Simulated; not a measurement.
Compare A (`[SiH3][GeH2][CH2]S`) with its isomer B (`S[SiH2][CH2][GeH3]`).

Program: an electronic-structure code. Geometries: PBE0-D4/def2-TZVP. ΔE: electronic, gas phase. CCSD(T)/CBS adds triple-zeta CCSD(T) − MP2 to the extrapolated MP2 energy (def2 sets, frozen cores). Functionals use def2-TZVPP. For Ge outer-core shells are correlated without core-valence functions, which leaves a few kJ/mol of doubt a bond. Scalar relativity is left out up to krypton. Each species was taken in one conformer, which may not be the lowest.

(1) Which isomer does CCSD(T)/CBS put lower? Give the gap. (An estimate is asked.)

(2) Give E(B) − E(A) in kJ/mol with PBE0-D4, B2PLYP, LDA (SPW92), HF/def2-TZVPP, CCSD/def2-TZVPP, CCSD(T)/def2-SVP, r2SCAN-D4. (An estimate is asked.)

(3) Does the order hold for the free energy at 298.15 K (harmonic terms from PBE0-D4)? (Best estimate.)

Largest T1 diagnostic: 0.011.

Results:

(1) The program gave: B, by 103.4 kJ/mol.

(2) The calculation gave: PBE0-D4 -98.5, B2PLYP -101.9, LDA (SPW92) -95.0, HF/def2-TZVPP -109.1, CCSD/def2-TZVPP -103.2, CCSD(T)/def2-SVP -96.7, r2SCAN-D4 -103.2. None reverses the order clearly.

(3) Computed: Yes: G(B) − G(A) = -102.8 kJ/mol, for one conformer each. Modes under 60 cm⁻¹, often nearly free rotors, make the harmonic entropy too high.

Leaving LDA and LC-ωPBE aside and taking each functional with its dispersion term where it has one, the values, not all of them listed here, spread over 16.5 kJ/mol, from B97M-V to PBE-D4. LDA lies −3.2 kJ/mol from PBE without D4. At CCSD(T), def2-SVP lies +6.7 kJ/mol from the extrapolated value and def2-TZVPP +1.1 kJ/mol.

Wall times of runs on species here (12 atoms): PBE-D4/def2-TZVPP single point (2 runs), 1.9 to 2.7 s each; r2SCAN-D4/def2-TZVPP single point (2 runs), 3.3 to 5.5 s each; B97M-V/def2-TZVPP single point (2 runs), 5.5 to 14 s each; PBE0-D4/def2-TZVP vibrational analysis (2 runs), 2.8 to 4.1 min each. They ran on 4 threads of Arm Neoverse V2 or Intel Xeon Platinum 8581C (where recorded). Some hosts were shared, so the times are rough. The program was a development build.
